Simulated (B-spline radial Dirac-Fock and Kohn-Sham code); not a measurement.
Np⁸³⁺: scattering cross sections and density moments

System: the Np⁸³⁺ ion, configuration [He] 2s2 2p6.

Input file task.json (cfg lists n, l and occupation; rrms is the nuclear radius in fm):

```json
{"items": [{
  "Z": 93,
  "q": 83,
  "cfg": [[1, 0, 2], [2, 0, 2], [2, 1, 6]],
  "A": 237,
  "rrms": 5.7436,
  "do": ["scatter"],
  "s": [0.0, 0.07, 0.09, 0.11, 0.14, 0.17, 0.2, 0.25, 0.31, 0.38, 0.47, 0.57, 0.71, 0.87, 1.07, 1.31, 1.61, 1.98, 2.43, 2.99, 3.67, 4.51, 5.54],
  "pz": [0, 0.1, 0.2, 0.3, 0.4, 0.5, 0.6, 0.8, 1.0, 1.2, 1.4, 1.6, 1.8, 2.0, 2.5, 3.0, 4.0, 5.0, 7.0, 10.0, 15.0, 20.0, 30.0, 40.0, 60.0, 100.0],
  "hv_scatter": [1000, 2000, 5000, 8047.8, 17479.3, 30000, 200000, 1000000]
}]}
```

Command: `python xray_run.py task.json out`

Method: Dirac-Fock orbitals of the configuration average with a finite nucleus. Computed with a radial finite-basis atomic code.

* Sum of ⟨r⟩: 0.4419 bohr
* Sum of ⟨r²⟩: 0.02698 bohr²
* Sum of ⟨1/r⟩: 471.83 per bohr
* Langevin diamagnetic susceptibility: -0.0214 × 10⁻⁶ cm³/mol
* Lamb shielding (α²/3)Σ⟨1/r⟩: 8375 ppm

Coherent scattering is the Thomson cross section weighted by f₀², without anomalous dispersion; incoherent scattering is Klein-Nishina weighted by S. The Lamb formula is the non-relativistic shielding expression. Electron correlation is left out. A dash stands where the photon energy is too low for the approximation behind that column; near and below the binding energies the other columns are rough too.

| hν (keV) | coherent (b) | incoherent (b) | incoherent per electron (b) |
| --- | --- | --- | --- |
| 1 | 66.52 | – | – |
| 2 | 66.49 | – | – |
| 5 | 66.31 | – | – |
| 8.0478 | 65.97 | – | – |
| 17.4793 | 63.98 | – | – |
| 30 | 59.48 | – | – |
| 200 | 10.54 | 2.521 | 0.252 |
| 1000 | 0.6702 | 1.963 | 0.196 |

Incoherent scattering overtakes coherent scattering between 200 and 1000 keV.
